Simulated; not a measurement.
One change: `Cl[CH2][GeH2][SeH]` becomes `[CH3][GeH2][CH2]Cl`.

PBE0-D4/def2-TZVP geometries, multiplicity 1. Each molecule was computed in one conformer, which needn't be the lowest.

Scalar relativity is left out up to krypton.

```tsv
property	`Cl[CH2][GeH2][SeH]`
LUMO energy (ωB97M-V/def2-TZVPP) / eV	1.57
size of the dipole moment (PBE/def2-TZVPP) / D	2.22
HOMO energy (PBE/def2-TZVPP) / eV	-5.86
LUMO energy (B3LYP/def2-TZVPP) / eV	-0.52
HOMO energy (B3LYP/def2-TZVPP) / eV	-6.77
LUMO energy (PBE/def2-TZVPP) / eV	-1.13
```

(1) Give the same properties after the change, and the shifts. (Estimate.)

## Answers

(1) The program gave:
```tsv
property	`[CH3][GeH2][CH2]Cl`	shift
LUMO energy (ωB97M-V/def2-TZVPP) / eV	2.26	0.69
size of the dipole moment (PBE/def2-TZVPP) / D	1.47	-0.75
HOMO energy (PBE/def2-TZVPP) / eV	-6.54	-0.68
LUMO energy (B3LYP/def2-TZVPP) / eV	0.18	0.70
HOMO energy (B3LYP/def2-TZVPP) / eV	-7.60	-0.83
LUMO energy (PBE/def2-TZVPP) / eV	-0.56	0.57
```

With PBE0 the HOMO falls by 0.82 eV and the LUMO rises by 0.71 eV, so the gap widens by about 1.53 eV. PBE moves the HOMO by -0.68 eV and ωB97M-V by -0.88 eV. Dipoles are sizes alone; their direction can turn.

B3LYP here is the variant with VWN-RPA as its local correlation; programs differ in this.

Spin–orbit coupling is left out; it splits and shifts lone-pair levels of the heavy atoms by tenths of an eV.

Positive LUMOs are unbound, so they and the gaps depend on the basis.

Wall times of runs on species here (9 to 11 atoms): PBE0-D4/def2-TZVPP single point (2 runs), 4.4 to 5.5 s each; wB97M-V/def2-TZVPP single point (2 runs), 14 to 16 s each; PBE0-D4/def2-TZVP relaxation (2 runs), 30 to 57 s each. They ran on 4 threads of Arm Neoverse V1. The hosts were shared, and the program was a development build.
